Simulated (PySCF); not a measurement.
This PySCF input asks for the NMR shieldings of `C#C[C@H]1N[SiH2][GeH2]1`, C3H7GeNSi; the geometry comes from GFN2-xTB.

```python
import basis_set_exchange as bse
import numpy as np
from pyscf import gto, dft
from pyscf.prop import nmr

atoms = """
C     2.756454   -0.227654   -0.408316
C     1.660804    0.255029   -0.338347
C     0.313637    0.756911   -0.281367
N    -0.608218   -0.027332   -1.113938
Si   -1.731067   -0.907916   -0.177934
Ge   -0.660879    0.396507    1.472685
H     3.728026   -0.621259   -0.453777
H     0.317852    1.804801   -0.611619
H    -0.354854   -0.147238   -2.082345
H    -3.117626   -0.592037   -0.526940
H    -1.536116   -2.356240   -0.048074
H     0.352903   -0.059921    2.505787
H    -1.125304    1.726836    2.046456
"""
names = dict.fromkeys(["C", "N", "Si", "Ge", "H"], "pcSseg-1")
basis = {el: gto.basis.parse(bse.get_basis(n, elements=[el], fmt="nwchem")) for el, n in names.items()}
mol = gto.M(atom=atoms, basis=basis, charge=0, verbose=0)
mf = dft.RKS(mol, xc="PBE0")
mf.grids.level = 2
mf.grids.alignment = dft.numint.BLKSIZE   # the property module wants whole blocks of grid points
mf.conv_tol = 1e-9
mf.kernel()

calc = nmr.RKS(mf)   # GIAO
C = mf.mo_coeff
Co = C[:, mf.mo_occ > 0]
resp = mf.gen_response(singlet=True, hermi=2)
def vind(x):   # induced exchange potential for any number of trial vectors
    d = np.einsum("pi,xij,qj->xpq", C, 2 * x.reshape(-1, C.shape[1], Co.shape[1]), Co, optimize=True)
    return np.einsum("xpq,pi,qj->xij", resp(d - d.transpose(0, 2, 1)), C, Co, optimize=True).ravel()
mo1, _ = nmr.rhf.solve_mo1(calc, with_cphf=vind)
sigma = calc.kernel(mo1)
for i, s in enumerate(sigma):   # ppm
    print("%2d %-2s %9.2f" % (i, mol.atom_pure_symbol(i), np.trace(s) / 3))
```

Q: What are the results?

A: 
```
 0 C     104.50
 1 C      93.16
 2 C     139.06
 3 N     223.80
 4 Si    372.16
 5 Ge   1504.39
 6 H      29.40
 7 H      27.25
 8 H      31.50
 9 H      25.98
10 H      25.66
11 H      27.07
12 H      26.70
```

These numbers come from an equivalent density-fitted implementation of the same equations, which agrees with the script to about 0.01 ppm for H and up to a few tenths of a ppm for heavy atoms, so last digits may differ.

Relativistic effects, spin–orbit coupling among them, are left out; they matter for Ge and for the light atoms bonded to it.

Size and cost of the density-fitted run: 168 basis functions, 42 s wall time on 1 thread of an Arm Neoverse N1, shared host; peak memory 0.71 GiB.
